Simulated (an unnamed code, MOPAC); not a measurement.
Molecule: WO₂Cl, charge 1, multiplicity 1. SMILES: [W+]([Cl])(=[O])=[O]
Geometry: optimised at B3LYP-D3(BJ)/def2-TZVP (unnamed code).

Unscaled harmonic wavenumbers (cm⁻¹) in rising order, each level at its own minimum reached from this structure; the order of modes can differ between levels, and a negative number is imaginary. B3LYP-D3(BJ)/def2-TZVP (unnamed code): 221, 222, 378, 460, 1027, 1079.

PM6 (MOPAC): 201, 203, 292, 386, 920, 923. Zero-point energy 4.2 against 4.8 kcal/mol; where all levels lie over 400 cm⁻¹, the wavenumbers are on average 0.876 times those of B3LYP-D3(BJ)/def2-TZVP.

HF/6-31G* with LANL2DZ past Ar (unnamed code): 216, 228, 400, 456, 1122, 1204. Zero-point energy 5.2 against 4.8 kcal/mol; where all levels lie over 400 cm⁻¹, the wavenumbers are on average 1.104 times those of B3LYP-D3(BJ)/def2-TZVP.
